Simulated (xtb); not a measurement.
xtb was given this input, a single point on GeF2 with six unpaired electrons. This septet is a highly excited state (the ground state is a closed-shell singlet), and the geometry isn't relaxed for it:
```
$ xtb mol.xyz --gfn 0 --chrg 0 --uhf 6 --json

# file mol.xyz
3

Ge     0.01078596    -0.00766682     0.33769324
F      0.83389596     1.52835128    -0.59320123
F     -0.87224604    -1.50109147    -0.60748585
```

Problem. What total energy does GFN0-xTB in xtb give?

Solution. -9.2158 Eh

Problem. Estimate the partial charges in atom order that GFN0-xTB returns for this input.

Solution. Ge1 0.56, F2 -0.28, F3 -0.28
